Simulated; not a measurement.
The numbers below are computed, except where a source is named.
Question: Ionisation of the thorium ion Th3+, [Rn] 5f1, to [Rn] as the strength of local exchange is varied. Level of theory: Dirac Kohn-Sham, Slater X-alpha exchange (alpha = 2/3 is LDA exchange), no correlation, spin-unpolarised, spherical densities, finite nucleus; open shells are shared between the two j in proportion to 2j + 1; Fermi nuclear charge, rms radius 5.7848 fm (a radial shooting solver on a logarithmic mesh with Libxc functionals).

alpha  E(Th3+) (hartree)  exchange (hartree)  IE (eV)  -e of the level emptied (eV)  <r> of it (bohr)
0.559        -26427.6488           -364.5454   25.354                18.879 (5f7/2)             1.698
0.667        -26498.1732           -436.1301   27.675                20.942 (5f7/2)             1.621
0.669        -26499.4810           -437.4592   27.719                20.982 (5f7/2)             1.619
0.987        -26708.2297           -650.4155   35.179                27.775 (5f7/2)             1.453
x            -26707.5707           -649.7408   35.154                27.752 (5f7/2)             1.454

Which alpha was used in the last row?

Answer: alpha = 0.986. NIST Atomic Spectra Database: 28.65 eV (measured). The Delta-SCF value meets it near alpha = 0.71. Spin polarisation and multiplet splitting are left out, so open shells lie too high by an amount that depends on their filling. Sharing an open shell by 2j + 1 raises it above the true ground level by a part of the spin-orbit splitting, which enters the differences from NIST.

Beside tabulated values, note that spin-unpolarised runs miss the spin-polarisation part of the exchange energy of open shells.

Run times: 10 timed runs behind this took 0.17 to 0.21 s of wall time each (median 0.19 s), on one thread (processor not recorded).
